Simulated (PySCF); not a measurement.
# Two-component Hartree-Fock for Th⁸⁸⁺ (thorium, charge +88)

Start: 1s2. Calculated with PySCF 2.14 in an even-tempered Gaussian basis (14 s from 360 bohr⁻², ratio 2.4; 12 p from 470 bohr⁻², ratio 2.4; 3 d from 1400 bohr⁻², ratio 2.6; 3 f from 2200 bohr⁻², ratio 2.6): generalised Hartree-Fock with the X2C-1e Hamiltonian and a Gaussian nucleus; one run each with spin-orbit coupling (SO) switched off, then screened by Boettger's factors, then bare.

| spinor shell | electrons | ε, spin-free (eV) | ε, screened SO (eV) | ε, bare SO (eV) | weight of nominal j (screened SO) | rms radius, screened SO (bohr) |
| --- | --- | --- | --- | --- | --- | --- |
| 1s1/2 | 2 | -123473.3 | -123473.3 | -123473.3 | 1.000 | 0.0157 |

```json
{"quantity": "E (hartree)", "spin-free": "-9149.45479", "screened SO": "-9149.45479", "bare SO": "-9149.45479"}
{"quantity": "M_J", "spin-free": "0", "screened SO": "0", "bare SO": "0"}
{"quantity": "⟨J²⟩", "spin-free": "0.000", "screened SO": "0.000", "bare SO": "0.000"}
{"quantity": "⟨L²⟩", "spin-free": "0.000", "screened SO": "0.000", "bare SO": "0.000"}
{"quantity": "⟨S²⟩", "spin-free": "0.000", "screened SO": "0.000", "bare SO": "0.000"}
```

Breit and QED terms are absent; they matter most for the inner s and p1/2 levels.

Densities and radii are taken from the X2C orbitals without a picture-change correction, which distorts them close to the nucleus.

Without spin-orbit coupling the j labels of p, d and f shells carry no meaning; the spin-free column gives the mean over the occupied spinors of each nl shell.
